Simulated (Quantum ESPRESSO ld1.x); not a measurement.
The numbers below are computed, except where a source is named.
The neptunium ion Np9+, 84 electrons, occupied as [Hg] 5f1 6p3. Level of theory: Dirac Kohn-Sham, LDA (Slater exchange, Perdew-Zunger correlation), spin-unpolarised, spherical densities, point nucleus; open shells are shared between the two j in proportion to 2j + 1 (ld1.x of Quantum ESPRESSO 7.5).

Unscreened Slater integrals over Kohn-Sham orbitals (hartree). Large and small components are both included.

integral,value
"F0(5f7/2,5f7/2)",0.80806
"F2(5f7/2,5f7/2)",0.41806
"F4(5f7/2,5f7/2)",0.27849
"F6(5f7/2,5f7/2)",0.20645
"F0(5f7/2,5f5/2)",0.81342
"F2(5f7/2,5f5/2)",0.42055
"F4(5f7/2,5f5/2)",0.28009
"G2(5f7/2,5f5/2)",0.42003
"G4(5f7/2,5f5/2)",0.27979
"G6(5f7/2,5f5/2)",0.20741
"F0(5f7/2,6p3/2)",0.65004
"F2(5f7/2,6p3/2)",0.29462
"G2(5f7/2,6p3/2)",0.16904
"G4(5f7/2,6p3/2)",0.13282
"F0(5f7/2,6p1/2)",0.69474
"G4(5f7/2,6p1/2)",0.17215
"F0(5f7/2,6s1/2)",0.72695
"G3(5f7/2,6s1/2)",0.22630
"F0(5f5/2,5f5/2)",0.81892
"F2(5f5/2,5f5/2)",0.42326
"F4(5f5/2,5f5/2)",0.28188
"F0(5f5/2,6p3/2)",0.65234
"F2(5f5/2,6p3/2)",0.29271
"G2(5f5/2,6p3/2)",0.16400
"G4(5f5/2,6p3/2)",0.12952
"F0(5f5/2,6p1/2)",0.69762
"G2(5f5/2,6p1/2)",0.22269
"F0(5f5/2,6s1/2)",0.73033
"G3(5f5/2,6s1/2)",0.22235
"F0(6p3/2,6p3/2)",0.57705
"F2(6p3/2,6p3/2)",0.31894
"F0(6p3/2,6p1/2)",0.60227
"G2(6p3/2,6p1/2)",0.31457
"F0(6p3/2,6s1/2)",0.61891
"G1(6p3/2,6s1/2)",0.37881
"F0(6p1/2,6p1/2)",0.63357
"F0(6p1/2,6s1/2)",0.65453
"G1(6p1/2,6s1/2)",0.45457
"F0(6s1/2,6s1/2)",0.67871

Run time: the calculation behind this took 1.2 s on one thread (processor not recorded).
